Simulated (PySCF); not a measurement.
## Magnetisability: (Z)-3-methyl-2-hexene, C7H14

Molfile (atoms numbered from 1):
```
C7H14
     RDKit          3D

 21 20  0  0  0  0  0  0  0  0999 V2000
   -2.3362   -0.7079    0.6570 C   0  0  0  0  0  0  0  0  0  0  0  0
   -1.7662    0.6364    0.3385 C   0  0  0  0  0  0  0  0  0  0  0  0
   -0.6133    0.9041   -0.2623 C   0  0  0  0  0  0  0  0  0  0  0  0
   -0.1743    2.3179   -0.5092 C   0  0  0  0  0  0  0  0  0  0  0  0
    0.3654   -0.1451   -0.7201 C   0  0  0  0  0  0  0  0  0  0  0  0
    1.2972   -0.5738    0.4192 C   0  0  0  0  0  0  0  0  0  0  0  0
    2.2933   -1.6341   -0.0334 C   0  0  0  0  0  0  0  0  0  0  0  0
   -2.4553   -0.8130    1.7358 H   0  0  0  0  0  0  0  0  0  0  0  0
   -3.3249   -0.8059    0.2079 H   0  0  0  0  0  0  0  0  0  0  0  0
   -1.7086   -1.5182    0.3003 H   0  0  0  0  0  0  0  0  0  0  0  0
   -2.3947    1.4636    0.6472 H   0  0  0  0  0  0  0  0  0  0  0  0
   -0.8605    3.0307   -0.0590 H   0  0  0  0  0  0  0  0  0  0  0  0
   -0.1246    2.5141   -1.5807 H   0  0  0  0  0  0  0  0  0  0  0  0
    0.8205    2.4821   -0.0967 H   0  0  0  0  0  0  0  0  0  0  0  0
   -0.1604   -1.0235   -1.0980 H   0  0  0  0  0  0  0  0  0  0  0  0
    0.9680    0.2558   -1.5381 H   0  0  0  0  0  0  0  0  0  0  0  0
    0.6977   -0.9629    1.2443 H   0  0  0  0  0  0  0  0  0  0  0  0
    1.8384    0.2994    0.7900 H   0  0  0  0  0  0  0  0  0  0  0  0
    1.7726   -2.5150   -0.4037 H   0  0  0  0  0  0  0  0  0  0  0  0
    2.9246   -1.2515   -0.8329 H   0  0  0  0  0  0  0  0  0  0  0  0
    2.9324   -1.9363    0.7935 H   0  0  0  0  0  0  0  0  0  0  0  0
  1  2  1  0
  2  3  2  0
  3  4  1  0
  3  5  1  0
  5  6  1  0
  6  7  1  0
  1  8  1  0
  1  9  1  0
  1 10  1  0
  2 11  1  0
  4 12  1  0
  4 13  1  0
  4 14  1  0
  5 15  1  0
  5 16  1  0
  6 17  1  0
  6 18  1  0
  7 19  1  0
  7 20  1  0
  7 21  1  0
M  END
```

Computed, not measured: PySCF, GIAO CAM-B3LYP/pcSseg-1 magnetisability, rotational g tensor and spin-rotation constants, non-relativistic, gas phase. Geometry: GFN2-xTB.

Problem. How diamagnetic is it, and how anisotropic?

Solution. Isotropic -1316 × 10⁻³⁰ J/T², or -79.3 × 10⁻⁶ cm³/mol; principal values -1389, -1317, -1243 × 10⁻³⁰ J/T², anisotropy 127 × 10⁻³⁰ J/T² (root of half the summed squared differences of the principal values). The susceptibility is in cgs units.

Problem. Split it along the inertial axes a, b, c into diamagnetic and paramagnetic parts about the centre of mass, with the quadrupole moment.

Solution. 
| axis | χ (10⁻⁶ cm³/mol) | diamagnetic (10⁻⁶ cm³/mol) | paramagnetic (10⁻⁶ cm³/mol) | summed x² of all electrons (Å²) | quadrupole Θ (D Å) |
| --- | --- | --- | --- | --- | --- |
| a | -76.6 | -511.7 | 435.1 | 181.6 | -0.10 |
| b | -79.3 | -876.1 | 796.8 | 95.7 | +1.60 |
| c | -81.9 | -1176.2 | 1094.3 | 24.9 | -1.50 |

Anisotropies 2χaa − χbb − χcc = +8.1 and 2χbb − χaa − χcc = -0.1 × 10⁻⁶ cm³/mol. Θ is traceless in Buckingham's convention.

Problem. And the rotational g tensor?

Solution. 
```tsv
axis	rotational constant (GHz)	g	nuclear part	electronic part
a	3.2754	-0.0107	0.6589	-0.6696
b	1.6644	-0.0041	0.6190	-0.6230
c	1.2048	-0.0004	0.6189	-0.6194
```
Asymmetric top; isotopes 12C, 1H; no vibrational averaging.

Cost: the PySCF run behind this (21 atoms in its input) took 37 s of wall time on one thread of Arm Neoverse V2, with a peak memory of 1 GiB. The host was shared with other jobs, which can slow a run.
